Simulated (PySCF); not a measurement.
**NMR parameters of CoCp(CNMe)2**

CoCp(CNMe)2, C9H11CoN2, point group C1.

Bonds: Co1-C2, Co1-C3, Co1-C4, Co1-C5, Co1-C6, Co1-C12, Co1-C18, C2-C3, C2-C6, C3-C4, C4-C5, C5-C6, C12-N13, N13-C14, C18-N19, N19-C20. C2 carries H7; C3 carries H8; C4 carries H9; C5 carries H10; C6 carries H11; C14 carries H15, H16, H17; C20 carries H21, H22, H23.

GIAO calculations in PySCF 2.14.0 with density-fitted response routines on the PBE0-D3(BJ)/def2-SVP structure: isolated species, non-relativistic, equivalent atoms averaged; basis pcSseg-1 (pcSseg-2 on Co).

**Question.** Give the isotropic shieldings (ppm) with B3LYP, PBE, PBE0.

**Answer.** 
```
                  atoms                             environment  B3LYP    PBE   PBE0
                    Co1                        Co bonded to 7 C  -3344  -2195  -3617
                N13/N19                  nitrogen bonded to 2 C   89.2  103.0   90.6
                C12/C18                  carbon bonded to Co, N  -21.6    0.6  -18.4
         C2/C3/C4/C5/C6             carbon bonded to 2 C, Co, H   94.9   95.9  101.1
                C14/C20                 carbon bonded to N, 3 H  151.7  152.4  156.6
       H7/H8/H9/H10/H11  hydrogen on a carbon bonded to 2 C, Co  27.04  26.76  26.88
H15/H16/H17/H21/H22/H23        hydrogen on a carbon bonded to N  28.13  27.86  28.05
     HOMO–LUMO gap (eV)                                       –   4.47   2.39   5.02
```

**Question.** And the chemical shifts, against references computed in the same way?

**Answer.** 
| atoms | nucleus, reference | B3LYP | PBE | PBE0 |
| --- | --- | --- | --- | --- |
| N13/N19 | ¹⁵N, NH3 | 174.4 | 162.1 | 175.0 |
| C12/C18 | ¹³C, TMS | 200.8 | 179.5 | 202.8 |
| C2/C3/C4/C5/C6 | ¹³C, TMS | 84.3 | 84.1 | 83.3 |
| C14/C20 | ¹³C, TMS | 27.5 | 27.6 | 27.8 |
| H7/H8/H9/H10/H11 | ¹H, TMS | 4.34 | 4.44 | 4.39 |
| H15/H16/H17/H21/H22/H23 | ¹H, TMS | 3.25 | 3.34 | 3.22 |

**Question.** Which part of the shielding of Co1 depends on the functional?

**Answer.** Diamagnetic: B3LYP 2168, PBE 2166, PBE0 2168 ppm; paramagnetic: B3LYP -5512, PBE -4361, PBE0 -5786 ppm. The diamagnetic part, set mainly by inner electrons, hardly moves; the paramagnetic part goes with low-lying magnetically allowed excitations and carries the spread.

The averaged H atoms aren't alike in the static structure (σ from 26 to 28 ppm); the average presumes fast exchange among these sites. Experimental scales use liquid or dissolved standards, which lie at an offset from isolated NH3 (liquid NH3: subtract about 20 ppm). Unscaled 15N shifts of sp2 nitrogen come out 20 to 40 ppm too high even then.

Wall-clock times with 23 atoms in the input: B3LYP/pcSseg-1 Co:pcSseg-2 NMR shielding, 53 s; PBE0/pcSseg-1 Co:pcSseg-2 NMR shielding, 73 s; PBE/pcSseg-1 Co:pcSseg-2 NMR shielding, 2 min. They ran on 2 threads of Intel Xeon 6975P-C. This isn't a like-for-like benchmark. The hosts were shared, so the times are rough.
